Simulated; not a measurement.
Start from `C[SiH2][SiH](F)F` and change one atom or group to get `N#C[SiH](F)F`.

PBE0-D4/def2-TZVP geometries, multiplicity 1. Each molecule was computed in one conformer, which needn't be the lowest.

```
                                                                                  property  `C[SiH2][SiH](F)F`
                                                      HOMO–LUMO gap (PBE0/def2-TZVPP) / eV                7.84
                                                     HOMO energy (ωB97M-V/def2-TZVPP) / eV              -10.30
                                                         HOMO energy (PBE/def2-TZVPP) / eV               -6.98
ideal-gas entropy at 298 K and 1 bar (rigid rotor, harmonic PBE0-D4/def2-TZVP) / J/(mol·K)                 372
                                                     HOMO–LUMO gap (B3LYP/def2-TZVPP) / eV                7.46
                                                     LUMO energy (ωB97M-V/def2-TZVPP) / eV                1.29
```

Problem. Give the same properties after the change, and the shifts. (An estimate is asked.)

Solution. The program gave:
| property | `N#C[SiH](F)F` | shift |
| --- | --- | --- |
| HOMO–LUMO gap (PBE0/def2-TZVPP) / eV | 9.25 | 1.41 |
| HOMO energy (ωB97M-V/def2-TZVPP) / eV | -12.98 | -2.68 |
| HOMO energy (PBE/def2-TZVPP) / eV | -9.04 | -2.06 |
| ideal-gas entropy at 298 K and 1 bar (rigid rotor, harmonic PBE0-D4/def2-TZVP) / J/(mol·K) | 315 | -57 |
| HOMO–LUMO gap (B3LYP/def2-TZVPP) / eV | 8.75 | 1.29 |
| LUMO energy (ωB97M-V/def2-TZVPP) / eV | 0.71 | -0.58 |

With PBE0 the HOMO falls by 2.42 eV and the LUMO falls by 1.00 eV, so the gap widens by about 1.42 eV. PBE moves the HOMO by -2.06 eV and ωB97M-V by -2.68 eV. The zero-point energy changes by -118.9 kJ/mol with -15 modes. Modes under 60 cm⁻¹, often nearly free rotors, make the harmonic entropy too high.

B3LYP here is the variant with VWN-RPA as its local correlation; programs differ in this.

Wall times of runs on species here (6 to 11 atoms): PBE0-D4/def2-TZVPP single point (2 runs), 1.4 to 3.6 s each; B97M-V/def2-TZVPP single point (2 runs), 3 to 8.1 s each; wB97M-V/def2-TZVPP single point (2 runs), 4.3 to 11 s each; PBE0-D4/def2-TZVP relaxation (2 runs), 9.5 to 33 s each; PBE0-D4/def2-TZVP vibrational analysis (2 runs), 64 s to 2 min each. They ran on 2 to 4 threads of AMD EPYC 9R45 (where recorded). Some hosts were shared, and the program was a development build.
